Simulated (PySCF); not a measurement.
## Two-photon absorption: `C1=CC=C(C=S)B1`, C$_{5}$H$_{5}$BS

Geometry:
```csv
atom,x (Å),y (Å),z (Å)
S1,2.606,0.905,-0.177
C2,1.547,-0.338,-0.152
C3,0.118,-0.227,-0.068
C4,-0.725,-1.296,-0.048
C5,-2.151,-0.880,0.043
C6,-2.286,0.464,0.085
B7,-0.827,1.061,0.019
H8,1.932,-1.371,-0.202
H9,-0.418,-2.347,-0.091
H10,-2.963,-1.613,0.070
H11,-3.253,0.967,0.152
H12,-0.492,2.215,0.033
```

Computed with PySCF 2.14.0, TDDFT CAM-B3LYP/def2-SVPD excited states, vertical, gas phase. Geometry: PBE0-D3(BJ)/def2-SVP.

(1) Give the one- and two-photon strengths of the lowest singlets.

## Answers

(1) δ for parallel linear polarisation; σ at the peak of a Lorentzian of half width 0.1 eV, single beam; Ω is circular over linear.
| state | E (eV) | f | photon λ (nm) | δ (au) | σ (GM) | Ω | main |
| --- | --- | --- | --- | --- | --- | --- | --- |
| S1 | 1.89 | 0.000 | 1312 | 0.26 | 0.00 | 1.50 | HOMO→LUMO 0.77, HOMO→LUMO+1 0.22 |
| S2 | 2.34 | 0.041 | 1060 | 16.6 | 0.03 | 0.60 | HOMO−1→LUMO 0.90 |
| S3 | 3.28 | 0.000 | 755 | 7.43 | 0.03 | 1.50 | HOMO→LUMO+1 0.75, HOMO→LUMO 0.22 |
| S4 | 4.26 | 0.000 | 582 | 0.55 | 0.00 | 1.49 | HOMO−3→LUMO 0.93 |
| S5 | 4.43 | 0.302 | 560 | 19500 | 140.05 | 0.67 | HOMO−1→LUMO+1 0.87 |

Among these, the strongest one-photon state is S5, the strongest two-photon state S5, with a dipole change of 2.5 D (relaxed, norm of the difference vector).

Timing: the PySCF run behind this (12 atoms in its input) took 30 s (wall time) on one thread of Arm Neoverse V1. The host was shared with other jobs, which can slow a run.
